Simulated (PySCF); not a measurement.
Results of a calculation; reference values are marked as such.
## CH9GeSSi2

CH9GeSSi2 is a small molecule (built as: Si site whose three back bonds go to CH3, GeH3, SSiH3), neutral, doublet. The structure, one conformer, was relaxed in the gas phase by PBE0-D3(BJ)/def2-SVP. No frequency run checks that it is a minimum.

SMILES: C[Si]([GeH3])S[SiH3]

| atom | x (Å) | y (Å) | z (Å) |
| --- | --- | --- | --- |
| Si1 | -0.478 | -0.674 | -0.493 |
| C2 | -1.962 | -1.700 | 0.055 |
| Ge3 | -0.885 | 1.677 | -0.300 |
| S4 | 1.157 | -1.328 | 0.760 |
| Si5 | 2.701 | 0.051 | 0.172 |
| H6 | -1.724 | -2.773 | 0.005 |
| H7 | -2.241 | -1.453 | 1.092 |
| H8 | -2.828 | -1.503 | -0.597 |
| H9 | 0.289 | 2.479 | -0.890 |
| H10 | -2.159 | 2.025 | -1.096 |
| H11 | -1.084 | 2.114 | 1.167 |
| H12 | 2.487 | 1.394 | 0.788 |
| H13 | 3.984 | -0.524 | 0.665 |
| H14 | 2.735 | 0.201 | -1.314 |

EPR values by unrestricted B3LYP, IGLO-III on C S Si, def2-TZVP-core on Ge, pcH-1 on H (-core: s and p functions uncontracted, three tight s functions added).

(1) Predict g and the largest hyperfine couplings. Where does the spin sit?

(2) How do the isotropic couplings move with BHandHLYP?

Results:

(1) g = 2.0020, 2.0044, 2.0095. The spin sits on Si1 (78 %, bonded to 1 C + 1 Ge + 1 S) by Mulliken populations.
```json
{"atom": "Si1", "isotope": "29Si", "isotropic (MHz)": "-518.3", "dipolar, principal values (MHz)": "-142.5, 70.4, 72.1"}
{"atom": "H11", "isotope": "1H", "isotropic (MHz)": "72.2", "dipolar, principal values (MHz)": "-1.9, -0.4, 2.3"}
{"atom": "H7", "isotope": "1H", "isotropic (MHz)": "55.1", "dipolar, principal values (MHz)": "-3.6, 0.4, 3.2"}
{"atom": "Ge3", "isotope": "73Ge", "isotropic (MHz)": "-41.7", "dipolar, principal values (MHz)": "-8.0, 3.3, 4.6"}
{"atom": "S4", "isotope": "33S", "isotropic (MHz)": "5.9", "dipolar, principal values (MHz)": "-12.7, -11.3, 24.0"}
{"atom": "C2", "isotope": "13C", "isotropic (MHz)": "19.2", "dipolar, principal values (MHz)": "-3.6, -3.3, 7.0"}
```

(2) Si1 -518.3 to -554.0 MHz, H11 72.2 to 70.7 MHz, H7 55.1 to 55.0 MHz, Ge3 -41.7 to -41.1 MHz.

Hyperfine couplings lack scalar relativity, which matters from Cu on.

Cost: of two timed runs behind this (inputs of 14 atoms), the shorter took 3.5 min of wall time and the longer 3.8 min, on one thread of Intel Xeon Platinum 8175M. The hosts were shared with other jobs.
